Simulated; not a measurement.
Np3+, 90 electrons, occupied as [Hg] 5f4 6p5 6f1 (not the ground configuration). All-electron calculation, scalar-relativistic Kohn-Sham, exchange-only r2SCAN, spin-polarised, spherical densities, finite nucleus; open shells are filled with parallel spins first (spin-orbit coupling, left out, can overturn this in heavy ions); meta-GGA in the generalised Kohn-Sham scheme; Fermi nuclear charge, rms radius 5.7436 fm. Program: a radial shooting solver on a logarithmic mesh with Libxc functionals.

Normalised radial functions P(r) = r R(r), r in bohr:

r	5d down	6p up
0.000747	0.0000	0.0015
0.0008766	0.0000	0.0019
0.001029	0.0000	0.0025
0.001217	0.0000	0.0032
0.001428	0.0001	0.0042
0.001676	0.0001	0.0054
0.001982	0.0002	0.0070
0.002326	0.0003	0.0090
0.00273	0.0004	0.0115
0.003229	0.0006	0.0150
0.00379	0.0009	0.0191
0.004447	0.0014	0.0244
0.005261	0.0022	0.0313
0.006173	0.0033	0.0395
0.007245	0.0050	0.0494
0.00857	0.0077	0.0621
0.01006	0.0116	0.0762
0.0118	0.0173	0.0925
0.01396	0.0260	0.1113
0.01638	0.0381	0.1300
0.01923	0.0551	0.1480
0.02274	0.0800	0.1637
0.02669	0.1122	0.1722
0.03132	0.1543	0.1707
0.03705	0.2101	0.1534
0.04348	0.2734	0.1182
0.05102	0.3434	0.0629
0.06036	0.4161	-0.0144
0.07083	0.4716	-0.0980
0.08312	0.4963	-0.1763
0.09832	0.4671	-0.2301
0.1154	0.3678	-0.2316
0.1354	0.1906	-0.1692
0.1602	-0.0663	-0.0378
0.188	-0.3392	0.1226
0.2206	-0.5758	0.2665
0.2609	-0.7033	0.3350
0.3062	-0.6459	0.2767
0.3593	-0.3935	0.0961
0.4251	0.0391	-0.1681
0.4988	0.5171	-0.3954
0.5854	0.9396	-0.4991
0.6925	1.2108	-0.4104
0.8126	1.2564	-0.1458
0.9536	1.1169	0.2194
1.128	0.8508	0.5934
1.324	0.5738	0.8389
1.553	0.3403	0.9228
1.838	0.1705	0.8428
2.157	0.0758	0.6592
2.531	0.0284	0.4431
2.994	0.0081	0.2467
3.513	0.0019	0.1191
4.123	0.0003	0.0476
4.877	0.0000	0.0144
5.723	0.0000	0.0036
6.716	0.0000	0.0007
7.945	0.0000	0.0001
9.323	0.0000	0.0000
10.94	0.0000	0.0000
12.94	0.0000	0.0000
15.19	0.0000	0.0000

5d down: eigenvalue -133.30 eV, 2 radial nodes at r = 0.154, 0.419 bohr, <r> = 0.859 bohr, 90 % of the charge inside 1.25 bohr. 6p up: eigenvalue -53.406 eV, 4 radial nodes at r = 0.0586, 0.167, 0.383, 0.869 bohr, <r> = 1.70 bohr, 90 % of the charge inside 2.42 bohr.

The calculation behind this took 0.23 s on one thread (processor not recorded).
